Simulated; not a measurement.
The numbers below are computed, except where a source is named.
Task: The actinium ion Ac3+, [Rn]. Level of theory: non-relativistic Kohn-Sham, exchange-only B88, spin-polarised, spherical densities, point nucleus (a radial shooting solver on a logarithmic mesh with Libxc functionals). Every spin shell is full or empty, so the densities are truly spherical. Functionals are evaluated on that one density, not self-consistently. Rank these orbital-free kinetic functionals by their error against the exact value of the orbitals, and give that value: Thomas-Fermi, TF + vW, LC94, APBEK, revAPBEK, Perdew 92, Thakkar, LKT, PG1.

Result: Exact: 23721.1 hartree. From best to worst, with 100 (|E| - |E exact|)/|E exact| (equal figures are ties): LC94 +0.04, APBEK +0.06, revAPBEK +0.19, Perdew 92 -0.64, Thakkar -0.79, Thomas-Fermi -4.45, PG1 +11.91, LKT +15.30, TF + vW +29.71.

Timing: the run behind this took 0.44 s of wall time on one thread (processor not recorded).
